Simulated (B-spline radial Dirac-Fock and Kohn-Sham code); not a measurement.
## The N4-O23O23 Auger spectrum of Sg

System: the free seaborgium atom, configuration [Rn] 5f14 6d5 7s1 (not the ground configuration).

Input file task.json (cfg lists n, l and occupation; rrms is the nuclear radius in fm):

```json
{"items": [{
  "Z": 106,
  "q": 0,
  "cfg": [[1, 0, 2], [2, 0, 2], [2, 1, 6], [3, 0, 2], [3, 1, 6], [3, 2, 10], [4, 0, 2], [4, 1, 6], [4, 2, 10], [4, 3, 14], [5, 0, 2], [5, 1, 6], [5, 2, 10], [5, 3, 14], [6, 0, 2], [6, 1, 6], [6, 2, 5], [7, 0, 1]],
  "A": 269,
  "rrms": 5.9666,
  "do": ["binding", "quiet", "double"]
}]}
```

Launch: `python xray_run.py task.json out`

Calculated with a radial finite-basis atomic code, using ΔSCF Dirac-Fock with Breit, self-energy and vacuum polarisation, finite nucleus, configuration average. The two-hole levels come from diagonalising the Coulomb interaction among the jj configurations; intensities are independent-particle Coulomb rates. Kinetic energies are from the vacuum level. The model has no electron correlation. Open outer shells are spectators and are not coupled to the holes.

```csv
kinetic energy (eV),J,leading jj holes (weight),leading LS term (weight),intensity (%)
302.6,0,O2O2 (1.00),³P0 (0.65),31.4
447.2,2,O2O3 (1.00),¹D2 (0.68),51.6
450.6,1,O2O3 (1.00),³P1 (1.00),3.0
585.4,0,O3O3 (1.00),¹S0 (0.65),1.7
592.3,2,O3O3 (1.00),³P2 (0.68),12.3
```

The strongest line, by its leading LS label ¹D2, lies at 447.2 eV. The mean weight of the leading component is 1.00 in jj and 0.73 in LS coupling, so jj labels describe these levels better.
